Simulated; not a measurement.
`C=C=[CH][ZnH]` + NH₃ → `[NH2][ZnH]` + `C=C=C` at 400 K and 1 bar (ligand exchange at a Zn–C bond).

Program: an electronic-structure code. Geometries: PBE0-D4/def2-TZVP. ΔE: electronic, gas phase. CCSD(T)/CBS is the MP2 limit (def2-TZVPP, def2-QZVPP) plus CCSD(T) − MP2 in def2-TZVPP, frozen cores. This one scheme is used for every species. Scalar relativity is left out up to krypton.

| species | CCSD(T)/CBS energy (Eh) | H − E (kJ/mol) | S (J/(mol·K)) |
| --- | --- | --- | --- |
| `C=C=[CH][ZnH]` | -1894.86314 | 162.0 | 338.5 |
| NH₃ | -56.50880 | 104.2 | 203.1 |
| `[NH2][ZnH]` | -1834.88092 | 99.5 | 279.2 |
| `C=C=C` | -116.49399 | 163.9 | 261.3 |

H − E and S are ideal-gas, rigid-rotor, harmonic terms from PBE0-D4/def2-TZVP. 1 Eh = 2625.50 kJ/mol, R = 8.31446 J/(mol·K).

Q: By hand: ΔE, ΔH, ΔS and ΔG.

A: ΔE = (-1834.88092) + (-116.49399) − (-1894.86314) − (-56.50880) = -0.00297 Eh = -7.8 kJ/mol. Δ(H − E) = 99.5 + 163.9 − 162.0 − 104.2 = -2.8, so ΔH = -10.6 kJ/mol. ΔS = 279.2 + 261.3 − 338.5 − 203.1 = -1.1 J/(mol·K). ΔG = -10.6 − 400 × (-1.1)/1000 = -10.2 kJ/mol.

Q: By hand: the equilibrium constant, and the temperature at which ΔG would vanish if ΔH and ΔS stayed fixed.

A: log₁₀ K = −ΔG/(RT ln 10) = 1.3. ΔG = 0 at ΔH/ΔS = 9636 K, far beyond where these terms or the molecules hold.

The number of gas molecules stays the same, so ΔS is small and ΔH decides. A doubt of 5 kJ/mol in ΔE shifts log₁₀ K by 0.7 here. These are equilibria of isolated gas molecules and say nothing of rates. Largest T1 diagnostic: 0.016 (customary marks: 0.02 for closed shells, 0.045 for open ones).

Wall-clock times of runs on species here (4 to 8 atoms): PBE0-D4/def2-TZVPP single point (4 runs), 0.46 to 3.7 s each; CCSD(T)/def2-TZVPP single point (2 runs), 1.6 to 6.5 s each; PBE0-D4/def2-TZVP vibrational analysis (4 runs), 7.5 s to 2.4 min each; CCSD(T)/def2-QZVPP single point (2 runs), 10 s to 1.9 min each. They ran on 2 to 4 threads of various AMD EPYC and Arm Neoverse processors (where recorded). Some hosts were shared with other jobs. The program was a development build.
